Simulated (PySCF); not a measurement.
One of the candidates below gave these computed data.

All candidates are C6H7F3O3.

- 1H NMR: chemical shifts (computed TMS as zero) by class: 8.22 (1 H), 4.07 (2 H), 3.07 (1 H), 2.36 (3 H) ppm [GIAO PBE0/pcSseg-1]
- Rotational structure: rotational constants A, B, C: 1.324, 0.773, 0.580 GHz [GFN2-xTB]
- NMR, other nuclei: isotropic shieldings of nuclei other than C and H, by class: -87 (1 O), 87 (1 O), 317 (1 O), 247 (3 F) ppm [GIAO PBE0/pcSseg-1]
- Dipole: 1.90 D [PBE0/pcSseg-1]
- 13C NMR: chemical shifts (computed TMS as zero) by class: 165.8 (1 C), 150.1 (1 C), 139.0 (1 C), 130.2 (1 C), 65.1 (1 C), 18.3 (1 C) ppm [GIAO PBE0/pcSseg-1]

The electronic properties come from PySCF, for the isolated species, density fitting. Levels stand in brackets. One conformer (not necessarily the lowest) at the GFN2-xTB geometry, without solvent, vibrations or thermal averaging. NMR values are class means; diastereotopic atoms form classes of their own.

**Question.** Which candidate is it?
A. `C/C(CO)=C(/OC=O)C(F)(F)F`
B. `COC(=O)CCC(=O)C(F)(F)F`
C. `FC(F)(F)O[C@H]1OCC12COC2`

**Answer.** A. It is `C/C(CO)=C(/OC=O)C(F)(F)F`. Numbering: `[CH3:1]/[C:2]([CH2:3][OH:4])=[C:5](/[O:6][CH:7]=[O:8])[C:9]([F:10])([F:11])[F:12]`. Its formula, C6H7F3O3, gives 2 degrees of unsaturation: 0 rings and 2 π bonds in the structure found. 6 carbons fall into 6 classes; from least to most shielded: ester carbonyl carbon [C7] (165.8 ppm), fully substituted alkene carbon [C2] (150.1 ppm), vinylic carbon bearing oxygen [C5] (139.0 ppm), CF3 carbon [C9] (130.2 ppm), carbinol carbon (C–OH) [C3] (65.1 ppm), allylic carbon [C1] (18.3 ppm). Hydrogen classes from least to most shielded: 1 H on an ester carbonyl carbon, C7 (8.22 ppm), 2 H on a carbinol carbon (C–OH), C3 (4.07 ppm), 1 H on an alcohol oxygen, O4 (3.07 ppm), 3 H on an allylic carbon, C1 (2.36 ppm, a mean of values up to 0.6 ppm apart in this geometry). The other shieldings belong to: -87 ppm, ester carbonyl oxygen [O8]; 87 ppm, ester single-bonded oxygen [O6]; 317 ppm, alcohol oxygen [O4]; 247 ppm, fluorine of a CF3 group [F10/F11/F12]. The optimised geometry has point group C1 and is an asymmetric top.

The others, at the same levels:
- `FC(F)(F)O[C@H]1OCC12COC2` fails: its computed 13C shifts are 130.6 (1 C), 109.4 (1 C), 80.0 (1 C), 79.1 (1 C), 76.0 (1 C), 49.1 (1 C) ppm, 1H shifts are 5.99 (1 H), 5.28 (1 H), 4.93 (1 H), 4.92 (1 H), 4.89 (1 H), 4.77 (1 H), 4.66 (1 H) ppm and rotational constant A is 1.840 GHz (against 1.324 GHz).
- `COC(=O)CCC(=O)C(F)(F)F` fails: its computed 13C shifts are 198.8 (1 C), 179.3 (1 C), 125.8 (1 C), 54.5 (1 C), 34.4 (1 C), 30.5 (1 C) ppm, 1H shifts are 3.91 (3 H), 2.97 (2 H), 2.73 (2 H) ppm and rotational constant A is 2.163 GHz (against 1.324 GHz).

Each candidate is one conformer, not necessarily the lowest. The conformers computed, where there is a choice (atom-mapped SMILES and torsion angles):
- `[F:1][C:2]([F:3])([F:4])[O:5][C@H:6]1[O:7][CH2:8][C:9]12[CH2:10][O:11][CH2:12]2`: F1–C2–O5–C6 177°, C2–O5–C6–O7 78°

The conformers of `C/C(CO)=C(/OC=O)C(F)(F)F` and `COC(=O)CCC(=O)C(F)(F)F` aren't listed.

Cost: 3 timed runs behind this (PBE0/pcSseg-1 NMR shielding; inputs of 19 atoms) needed 58 to 61 s of wall time each, on one thread of Arm Neoverse V1 or Arm Neoverse V2 (where recorded). Some hosts were shared, so the times are rough.
